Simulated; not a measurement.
Cf1.5+, configuration [Rn] 5f9.5 7s1 (fractional occupations, a model configuration). Method: scalar-relativistic Kohn-Sham, LDA (Slater exchange, Perdew-Wang correlation), spin-unpolarised, spherical densities, finite nucleus; Fermi nuclear charge, rms radius 5.84 fm (estimated from 0.836 A^(1/3) + 0.57 fm); computed with a radial shooting solver on a logarithmic mesh with Libxc functionals.

Radial electron density D(r) = 4 pi r^2 rho(r):

r (bohr)  D(r) (e/bohr)
0.001546          51.13
0.002112          70.71
0.002908          94.34
0.003973          118.0
0.005428          136.9
0.007475          144.7
0.01021           138.4
0.01406           127.1
0.01921           132.1
0.02625           164.2
0.03615           195.2
0.04938           181.0
0.068             155.6
0.0929            181.2
0.1269            179.6
0.1748            125.0
0.2388            137.4
0.3288            116.4
0.4492            57.38
0.6137            48.03
0.8452            33.85
1.155             18.98
1.59              9.989
2.172             3.582
2.968            0.9866
4.087            0.2813
5.583           0.04874
7.689          0.002378

D(r) has 4 maxima, at r = 0.00753, 0.0385, 0.109, 0.263 bohr, and minima at 0.0156, 0.0680, 0.189 bohr, inside which lie 1.82, 10.73, 30.16 electrons.

Time and hardware: the run behind this took 0.18 s on one thread (processor not recorded).
